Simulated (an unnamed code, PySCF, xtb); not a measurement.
Reaction R1 + R2 → P1, each structure at its B3LYP-D3(BJ)/def2-SVP stationary point, reached from a drawn start (curvature not checked).
R1, C2H4 (SMILES C=C) (charge 0, multiplicity 1, Z-matrix in Å and degrees):
```
C
C 1 1.3328
H 2 1.0946 1 121.72
H 2 1.0946 3 116.55 1 180.00
H 1 1.0946 2 121.72 3 0.00
H 1 1.0946 5 116.55 2 180.00
```
R2, CrH2O4 (SMILES [O]=[Cr](=[O])([OH])[OH]) (charge 0, multiplicity 1):
```xyz
7

Cr     0.3864     0.0834     0.1952
O      1.3749     0.7750     1.1612
O      1.0953    -1.0024    -0.6526
O     -0.2846     1.2934    -0.8634
O     -0.8769    -0.6572     1.1387
H     -0.4699     1.0020    -1.7706
H     -1.2251    -1.4942     0.7917
```
P1: C2H6CrO4 (SMILES CC[O][Cr](=[O])(=[O])[OH]), charge 0, multiplicity 1.

| level | reaction energy (kcal/mol) |
|---|---|
| GFN1-xTB | -47.31 |
| GFN2-xTB | -45.76 |
| HF/def2-SVP | -20.96 |
| HF/def2-TZVPP | -14.87 |
| PBE-D3(BJ)/def2-TZVPP | -23.50 |
| BLYP/def2-TZVPP | -14.35 |
| BLYP-D3(BJ)/def2-TZVPP | -19.23 |
| r2SCAN/def2-TZVPP | -23.36 |
| r2SCAN-D4/def2-TZVPP | -24.15 |
| B3LYP-D3(BJ)/def2-TZVPP | -21.26 |
| PBE0-D3(BJ)/def2-TZVPP | -24.98 |
| M06-2X/def2-TZVPP | -22.25 |
| wB97X-V/def2-TZVPP | -24.00 |
| MP2/def2-SVP | -28.85 |
| MP2/def2-TZVPP | -23.49 |
| MP2/def2-QZVPP | -23.33 |
| SCS-MP2/def2-TZVPP | -20.97 |
| SCS-MP2/def2-QZVPP | -20.74 |
| CCSD/def2-SVP | -24.22 |
| CCSD(T)/def2-SVP | -25.44 |

P less R. No zero-point or thermal terms; no spin–orbit coupling. One arrangement of each flexible species, with no search for the lowest.

Cores are frozen in the correlated methods.

Run with the unnamed code (Gaussian basis) for Hartree–Fock, density functionals and correlated methods; PySCF for M06-2X and the D3/D4 terms; xtb for the GFN methods. Each number belongs to the level named beside it.

The unnamed code is an electronic-structure program.
